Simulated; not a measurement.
Results of a calculation; reference values are marked as such.
Fractional charge and spin in the 6d shell of dubnium: the spin-up occupation runs from 0 to 1 and the spin-down occupation from 0 to 1; the fullest corner is Db2+, [Rn] 5f14 7s(up 0.5, down 0.5) 6d(up 1, down 1). Code: a radial shooting solver on a logarithmic mesh with Libxc functionals. Model: scalar-relativistic Kohn-Sham, PBE, spin-polarised, spherical densities, finite nucleus; Fermi nuclear charge, rms radius of each element as measured or else 0.836 A^(1/3) + 0.57 fm. Energy (eV) minus the two flat planes that join the four corners (they meet along the diagonal where the two added fractions sum to one electron); zero is where a piecewise linear energy would lie.

down \ up       0     0.5       1
0           0.000  -1.322   0.000
0.5        -1.322   0.189  -1.205
1           0.000  -1.205   0.000

Corners above the fullest one (they belong to Db3+ and the next ion): (up 1, down 0) 23.388 eV, (up 0, down 1) 23.388 eV, (up 0, down 0) 57.653 eV. With half an added electron in each spin the energy lies 0.189 eV from the planes, and with half an added electron in spin up alone -1.322 eV. The planes are only a guide here: the flat-plane condition holds for ground states with one frontier orbital, while this shell is degenerate and averaged over m.

Timing: 6 timed runs behind this needed 0.48 to 0.49 s of wall time each (median 0.48 s), on one thread (processor not recorded).
